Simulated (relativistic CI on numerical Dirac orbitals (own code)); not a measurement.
# Sensitivity of the levels of Sg³⁰⁺ to α and to the nuclear radius

Method of calculation: Dirac-Coulomb-Breit CI, KLI orbitals optimised for each configuration, derivatives by finite differences, unscaled Slater integrals, QED left out (own radial code, finite nucleus).

Configuration list (outside the closed core [Kr] 4d10 4f14): 5s2 5p6 5d8, 5s2 5p6 5d7 5f, 5s2 5p5 5d9, 5s2 5p4 5d10, 5s2 5p6 5d7 6s, 5s 5p6 5d9, 5s2 5p6 5d7 6p, 5s2 5p6 5d6 6s2. Levels of other configurations are missing.

With x = (α/α₀)² − 1 an excitation energy changes as ω = ω₀ + qx; K = 2q/ω₀ is the relative enhancement. Terms are leading LS components, so labels can repeat. The field-shift factor is F = δν/δ⟨r²⟩ for the transition from the lowest level.

Lowest level 5s2 5p6 5d8 3F_4.

| Level | ω₀ (cm⁻¹) | q (cm⁻¹) | K | F (GHz/fm²) |
| --- | --- | --- | --- | --- |
| 5s2 5p6 5d8 1D_2 | 19015 | -845.2 | -0.0889 | 1.94 |
| 5s2 5p6 5d8 1S_0 | 64984 | 2659 | 0.0818 | 6.69 |
| 5s2 5p6 5d8 3F_3 | 203375 | 212400 | 2.09 | 56.6 |
| 5s2 5p6 5d8 3P_2 | 225315 | 213400 | 1.89 | 58.8 |
| 5s2 5p6 5d8 3P_1 | 235205 | 213100 | 1.81 | 61.3 |
| 5s2 5p6 5d8 1G_4 | 241016 | 210600 | 1.75 | 59.9 |
| 5s2 5p6 5d8 3F_2 | 424687 | 425900 | 2.01 | 113 |
| 5s2 5p6 5d8 3P_0 | 481833 | 426200 | 1.77 | 117 |
| 5s2 5p5 5d9 1D°_2 | 1377966 | 206000 | 0.299 | 191 |
| 5s2 5p5 5d9 3D°_3 | 1378445 | 123200 | 0.179 | 181 |
| 5s2 5p5 5d9 3F°_4 | 1380692 | 187300 | 0.271 | 189 |
| 5s2 5p5 5d9 3F°_4 | 1394078 | 64600 | 0.0927 | 175 |
| 5s2 5p6 5d7 5f 5G°_5 | 1396171 | -1556 | -0.00223 | 168 |

At this charge energies of transitions that change n are usually good to better than 1 %, and those within a shell (Δn = 0) to a few per cent. Terms inside the open d or f shell come out 10 to 20 % too wide with unscaled integrals.
